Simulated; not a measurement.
Values are calculated unless marked as measured or tabulated.
Species: Es62+. Configuration: [Kr] 4d1.

Level of theory: scalar-relativistic Kohn-Sham, AM05, spin-polarised, spherical densities, point nucleus; open shells are filled with parallel spins first (spin-orbit coupling, left out, can overturn this in heavy ions) (a radial shooting solver on a logarithmic mesh with Libxc functionals).

Energy parts (eV):
total: -833115.45
kinetic: 1035978.62
electron-nucleus: -2000544.97
Hartree: 141585.05
exchange-correlation: -10134.15

Orbitals (lengths in bohr, moments of r in powers of bohr; r(90%) holds 90 % of the orbital's charge):
1s up: occ. 1; eigenvalue (eV) -143001.7; <r^2> 0.0002105; r(90%) 0.0227
1s down: occ. 1; eigenvalue (eV) -143001.6; <r^2> 0.0002105; r(90%) 0.0227
2s up: occ. 1; eigenvalue (eV) -30510.75; <r^2> 0.003109; r(90%) 0.0800
2s down: occ. 1; eigenvalue (eV) -30509.02; <r^2> 0.003109; r(90%) 0.0800
2p up: occ. 3; eigenvalue (eV) -25304.11; <r^2> 0.002910; r(90%) 0.0798
2p down: occ. 3; eigenvalue (eV) -25302.56; <r^2> 0.002909; r(90%) 0.0798
3s up: occ. 1; eigenvalue (eV) -10486.34; <r^2> 0.01950; r(90%) 0.192
3s down: occ. 1; eigenvalue (eV) -10485.21; <r^2> 0.01949; r(90%) 0.191
3p up: occ. 3; eigenvalue (eV) -9051.324; <r^2> 0.02139; r(90%) 0.203
3p down: occ. 3; eigenvalue (eV) -9050.057; <r^2> 0.02138; r(90%) 0.203
3d up: occ. 5; eigenvalue (eV) -7997.335; <r^2> 0.01770; r(90%) 0.190
3d down: occ. 5; eigenvalue (eV) -7995.687; <r^2> 0.01770; r(90%) 0.190
4s up: occ. 1; eigenvalue (eV) -4985.486; <r^2> 0.07655; r(90%) 0.369
4s down: occ. 1; eigenvalue (eV) -4980.777; <r^2> 0.07655; r(90%) 0.369
4p up: occ. 3; eigenvalue (eV) -4457.443; <r^2> 0.08622; r(90%) 0.393
4p down: occ. 3; eigenvalue (eV) -4452.809; <r^2> 0.08624; r(90%) 0.394
4d up: occ. 1; eigenvalue (eV) -4037.911; <r^2> 0.08534; r(90%) 0.397
4d down: occ. 0; eigenvalue (eV) -4033.246; <r^2> 0.08536; r(90%) 0.397

The highest occupied level is 4d up at -4037.9 eV. For comparison, the ionisation energy in NIST's Atomic Spectra Database is 4120 eV (theoretical). In exact Kohn-Sham theory the highest level is minus the ionisation energy, but local and semilocal functionals leave it too shallow, through self-interaction and a potential that decays too fast; potentials with the right tail come closer. Spin moment in Bohr magnetons: 1. Summed over all electrons, <r^2> = 1.124 bohr^2, which gives a Langevin (diamagnetic) susceptibility term of -0.89 x 10^-6 cm^3/mol. The density falls to 0.001 e/bohr^3 at r = 0.74 bohr.

Timing: the calculation behind this took 0.22 s of wall time on one thread of AMD EPYC 7R43. The host was shared with other jobs.
